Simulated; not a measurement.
Compare A (`C[SiH]([O])F`•) with its isomer B (`[CH2][SiH](O)F`•).

Isolated molecules relaxed with PBE0-D4/def2-TZVP; ΔE leaves out vibrations. CCSD(T)/CBS is the MP2 limit (def2-TZVPP, def2-QZVPP) plus CCSD(T) − MP2 in def2-TZVPP, frozen cores. This one scheme is used for every species. DFT in def2-TZVPP. No spin–orbit coupling; open shells (•) take unrestricted orbitals. Each species was taken in one conformer, which may not be the lowest.

Problem. Which isomer does CCSD(T)/CBS put lower? Give the gap. (Best estimate.)

Solution. The program gave: B, by 19.0 kcal/mol.

Problem. Give E(B) − E(A) in kcal/mol with HF/def2-TZVPP, ωB97M-V, MP2/def2-TZVPP, r2SCAN-D4, BLYP-D4, LDA (SPW92), PBE0-D4. (An estimate is asked.)

Solution. The calculation gave: HF/def2-TZVPP -10.1, ωB97M-V -15.8, MP2/def2-TZVPP -22.8, r2SCAN-D4 -15.9, BLYP-D4 -12.7, LDA (SPW92) -15.8, PBE0-D4 -15.4. None reverses the order clearly.

Problem. Does the order hold for the free energy at 298.15 K (harmonic terms from PBE0-D4)? (Best estimate.)

Solution. The program gave: Yes: G(B) − G(A) = -19.7 kcal/mol, for one conformer each.

Largest T1 diagnostic: 0.017.

Leaving LDA and LC-ωPBE aside and taking each functional with its dispersion term where it has one, the values, not all of them listed here, spread over 5.2 kcal/mol, from PBE-QIDH to BLYP-D4. LDA lies −2.3 kcal/mol from PBE without D4. From BLYP to BHLYP (50 % exact exchange), in def2-TZVPP and without D4, E(B) − E(A) moves by −1.7 kcal/mol.

Wall times of runs on species here (8 atoms): BLYP-D4/def2-TZVPP single point (2 runs), 0.9 to 5.5 s each; PBE0-D4/def2-TZVP vibrational analysis (2 runs), 34 s to 2 min each. They ran on 2 to 4 threads of AMD EPYC 7R13 or Intel Xeon Platinum 8581C. The hosts were shared with other jobs. The program was a development build.
